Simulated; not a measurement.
Reactions of `C[NH][Al]([OH])[OH]`.

Isolated molecules relaxed with PBE0-D4/def2-TZVP; ΔE leaves out vibrations. CCSD(T)/CBS adds triple-zeta CCSD(T) − MP2 to the extrapolated MP2 energy (def2 sets, frozen cores). This one scheme is used for every species, atoms too. DFT in def2-TZVPP. Open shells (•) are unrestricted, without spin–orbit coupling. Spin–orbit coupling would lower the free atoms: a little for Al, C, O. One conformer a species, not always the lowest.

```json
{"reaction": "`C[NH][Al]([OH])[OH]` + H₂ → `C[NH][AlH][OH]` + H₂O", "PBE-D4 (kJ/mol)": "105", "B2PLYP (kJ/mol)": "113", "r2SCAN-D4 (kJ/mol)": "117"}
{"reaction": "`C[NH][Al]([OH])[OH]` + H₂ → `[OH][AlH][OH]` + CH₃NH₂", "PBE-D4 (kJ/mol)": "59", "B2PLYP (kJ/mol)": "60", "r2SCAN-D4 (kJ/mol)": "67"}
{"reaction": "`C[NH][Al]([OH])[OH]` → Al• + C• + 6 H• + N• + 2 O•", "PBE-D4 (kJ/mol)": "4263", "B2PLYP (kJ/mol)": "4165", "r2SCAN-D4 (kJ/mol)": "4200"}
{"reaction": "`C[NH][Al]([OH])[OH]` + H–F → `[OH][Al]([OH])[F]` + CH₃NH₂", "PBE-D4 (kJ/mol)": "-94", "B2PLYP (kJ/mol)": "-103", "r2SCAN-D4 (kJ/mol)": "-100"}
{"reaction": "`C[NH][Al]([OH])[OH]` + NH₃ → `C[NH][Al]([NH2])[OH]` + H₂O", "PBE-D4 (kJ/mol)": "51", "B2PLYP (kJ/mol)": "56", "r2SCAN-D4 (kJ/mol)": "54"}
{"reaction": "`C[NH][Al]([OH])[OH]` + H–F → `C[NH][Al]([OH])[F]` + H₂O", "PBE-D4 (kJ/mol)": "-54", "B2PLYP (kJ/mol)": "-56", "r2SCAN-D4 (kJ/mol)": "-55"}
```

Problem. Give the CCSD(T)/CBS values in the same order. (An estimate is asked.)

Solution. The program gave: 112, 65, 4223, -95, 50, -54 kJ/mol.

Largest T1 diagnostic: 0.018, for Al•.

Wall-clock times of runs on species here (2 to 12 atoms): PBE0-D4/def2-TZVPP single point (11 runs), 0.05 to 4 s each; r2SCAN-D4/def2-TZVPP single point (11 runs), 0.2 to 6.5 s each; PBE0-D4/def2-TZVP relaxation (11 runs), 0.15 to 76 s each; PBE0-D4/def2-TZVP vibrational analysis (8 runs), 0.15 s to 2.1 min each. They ran on 2 to 4 threads of various AMD EPYC, Arm Neoverse and Intel Xeon processors (where recorded). Some hosts were shared, so the times are rough. The program was a development build.
